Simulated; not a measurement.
`B[SiH](C)CO` + `C#CS` → `OCC#CS` + `B[SiH2]C`  (formal exchange of groups at a C–Si bond)

Computed with an electronic-structure code on PBE0-D4/def2-TZVP structures; ΔE is electronic, products minus reactants. CCSD(T)/CBS adds triple-zeta CCSD(T) − MP2 to the extrapolated MP2 energy (def2 sets, frozen cores). This one scheme is used for every species. Functionals use def2-TZVPP. B3LYP here is the variant with VWN-RPA as its local correlation; programs differ in this. One conformer a species, not always the lowest.

`B[SiH](C)CO`:

Z-matrix (Å, degrees):
```
Si
C 1 1.882
C 1 1.898 2 109.3
B 1 2.014 2 108.3 3 -120.0
H 1 1.497 2 109.7 3 120.0
H 2 1.093 1 109.9 3 -64.6
H 2 1.092 1 111.8 3 175.1
H 2 1.092 1 110.2 3 54.3
O 3 1.426 1 110.8 2 -66.4
H 3 1.094 1 110.2 2 50.7
H 3 1.099 1 111.8 2 168.6
H 4 1.201 1 123.2 2 105.5
H 4 1.197 1 121.1 2 -72.5
H 9 0.961 3 107.9 1 -58.7
```

`C#CS`:

Cartesian coordinates in Å:
```
C 0.844 -0.498 -0.777
C 0.015 0.128 -0.168
S -1.141 1.093 0.574
H 1.577 -1.060 -1.305
H -1.296 0.336 1.676
```

`OCC#CS`:

```xyz
9

O    -1.393    1.391    0.830
C    -0.242    1.295    0.018
C     0.263   -0.058   -0.141
C     0.676   -1.188   -0.244
S     1.342   -2.725   -0.295
H    -1.233    0.889    1.633
H    -0.522    1.701   -0.957
H     0.573    1.925    0.404
H     0.535   -3.230   -1.248
```

`B[SiH2]C`:

Z-matrix (Å, degrees):
```
Si
C 1 1.876
B 1 2.010 2 116.0
H 1 1.496 2 109.7 3 -120.9
H 1 1.495 2 109.8 3 122.6
H 2 1.092 1 110.7 3 -60.3
H 2 1.092 1 110.7 3 59.3
H 2 1.092 1 111.2 3 179.5
H 3 1.197 1 119.3 2 177.5
H 3 1.197 1 123.7 2 -3.1
```

**Question.** Is it downhill or uphill in electronic energy at CCSD(T)/CBS, and by how much? (Estimate.)

**Answer.** The program gave: Nearly level: ΔE = 0.0 kcal/mol.

**Question.** What do these levels give: CAM-B3LYP-D4, ωB97M-V, B2PLYP, BLYP, r2SCAN, B3LYP, r2SCANh, CAM-B3LYP, HF/def2-TZVPP, HF/def2-QZVPP, MP2/def2-QZVPP, HF/CBS(def2)? (An estimate is asked.)

**Answer.** The calculation gave: CAM-B3LYP-D4 -1.5, ωB97M-V -0.3, B2PLYP -1.9, BLYP -2.7, r2SCAN -1.8, B3LYP -2.8, r2SCANh -2.0, CAM-B3LYP -2.4, HF/def2-TZVPP -3.9, HF/def2-QZVPP -3.9, MP2/def2-QZVPP -0.4, HF/CBS(def2) -3.9 kcal/mol.

Largest T1 diagnostic among the species: 0.013.

In def2-TZVPP, CCSD(T) changes the Hartree–Fock value by +3.3 kcal/mol (the triples alone add +0.3 kcal/mol) and MP2 changes it by +3.1 kcal/mol. Leaving LDA and LC-ωPBE aside and taking each functional with its dispersion term where it has one, the values, not all of them listed here, spread over 2.1 kcal/mol, from B97M-V to ωB97M-V.

Wall times of runs on species here (5 to 14 atoms): PBE0-D4/def2-TZVPP single point (4 runs), 1.9 to 3.8 s each on 2 to 4 threads; CAM-B3LYP-D4/def2-TZVPP single point (4 runs), 2.1 to 4.3 s each on 2 to 4 threads; B97M-V/def2-TZVPP single point (4 runs), 6 to 13 s each on 2 to 4 threads; MP2/def2-QZVPP single point (3 runs), 17 to 27 s each on 2 to 4 threads; CCSD(T)/def2-TZVPP single point (4 runs), 11 s to 2.8 min each on 2 to 4 threads; CCSD(T)/def2-QZVPP single point, 2.2 min on 2 threads. They ran on various AMD EPYC and Arm Neoverse processors (where recorded). Some hosts were shared, and the program was a development build.
